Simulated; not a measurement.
Species: the gadolinium ion Gd4+. Configuration: [Xe] 4f4 6s2 (not the ground configuration).

Method: scalar-relativistic Kohn-Sham, BLYP, spin-polarised, spherical densities, finite nucleus; open shells are filled with parallel spins first (spin-orbit coupling, left out, can overturn this in heavy ions); Fermi nuclear charge, rms radius 5.1569 fm; computed with a radial shooting solver on a logarithmic mesh with Libxc functionals.

Energy parts (eV):
part                      energy
total                 -306562.63
kinetic                329181.15
electron-nucleus      -743534.57
Hartree                114498.92
exchange-correlation    -6708.14

Orbitals (lengths in bohr, moments of r in powers of bohr; r(90%) holds 90 % of the orbital's charge):
| orbital | occ. | eigenvalue (eV) | r(90%) |
|---|---|---|---|
| 1s up | 1 | -50173.01 | 0.0396 |
| 1s down | 1 | -50173.01 | 0.0396 |
| 2s up | 1 | -8347.309 | 0.144 |
| 2s down | 1 | -8347.266 | 0.144 |
| 2p up | 3 | -7437.157 | 0.134 |
| 2p down | 3 | -7437.127 | 0.134 |
| 3s up | 1 | -1912.564 | 0.359 |
| 3s down | 1 | -1910.688 | 0.358 |
| 3p up | 3 | -1630.588 | 0.364 |
| 3p down | 3 | -1628.723 | 0.363 |
| 3d up | 5 | -1257.670 | 0.345 |
| 3d down | 5 | -1256.232 | 0.344 |
| 4s up | 1 | -445.6066 | 0.787 |
| 4s down | 1 | -441.3742 | 0.788 |
| 4p up | 3 | -351.8036 | 0.840 |
| 4p down | 3 | -347.6499 | 0.841 |
| 4d up | 5 | -221.8776 | 0.930 |
| 4d down | 5 | -217.8415 | 0.933 |
| 5s up | 1 | -106.8080 | 1.75 |
| 5s down | 1 | -105.1023 | 1.77 |
| 5p up | 3 | -80.5604 | 1.98 |
| 5p down | 3 | -79.2807 | 2.00 |
| 4f up | 4 | -79.2463 | 1.18 |
| 4f down | 0 | -75.4792 | 1.20 |
| 5d up | 0 | -46.6963 | 2.57 |
| 5d down | 0 | -46.0188 | 2.60 |
| 6s up | 1 | -37.1845 | 3.72 |
| 6s down | 1 | -36.8997 | 3.75 |
| 6p up | 0 | -29.8640 | 4.26 |
| 6p down | 0 | -29.6451 | 4.29 |

The highest occupied level is 6s down at -36.900 eV. The configuration is held as typed, so some empty levels lie below it. Spin moment in Bohr magnetons: 4.

Timing: the run behind this needed 0.27 s (wall time) on one thread (processor not recorded).
